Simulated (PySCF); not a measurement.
Someone meant to run CASSCF(2,3)/def2-SVP run with PySCF on ethane (C2H6), singlet, at a GFN2-xTB geometry.

The PySCF input:
```python
from pyscf import gto, scf, mcscf
import numpy

mol = gto.M(
    atom='''
C    -0.000634   -0.004602    0.760696
C     0.000634    0.004602   -0.760696
H     0.005317    1.011178    1.149761
H    -0.885803   -0.510532    1.139811
H     0.877625   -0.521403    1.141215
H    -0.005317   -1.011178   -1.149761
H    -0.877625    0.521403   -1.141215
H     0.885803    0.510532   -1.139811
''',
    basis='def2-svp',
    charge=0,
    spin=0,
    verbose=3,
)

mf = scf.RHF(mol)
mf.kernel()
mc = mcscf.CASSCF(mf, 3, 3)
mc.fix_spin_(ss=0.0)
mc.kernel()
occ = numpy.linalg.eigvalsh(mc.fcisolver.make_rdm1(mc.ci, mc.ncas, mc.nelecas))[::-1]
ss = mc.fcisolver.spin_square(mc.ci, mc.ncas, mc.nelecas)[0]
print('natural occupations', occ.round(4), ' <S^2>', round(ss, 4))
```

It wrote (shortened):

```
converged SCF energy = -79.1747820345066
Traceback (most recent call last):
  File "input.py", line 25, in <module>
  File "site-packages/pyscf/mcscf/mc1step.py", line 870, in kernel
  File "site-packages/pyscf/mcscf/casci.py", line 875, in check_sanity
  File "site-packages/pyscf/mcscf/casci.py", line 825, in ncore
AssertionError
```

Question: Diagnose this run.

Answer: The active electrons leave an odd number for the core. The run stops with an error: `AssertionError`. Mend: 2 active electrons.
```diff
 mf.kernel()
-mc = mcscf.CASSCF(mf, 3, 3)
+mc = mcscf.CASSCF(mf, 3, 2)
 mc.fix_spin_(ss=0.0)
```
The mended run converges to -79.18219 Eh.
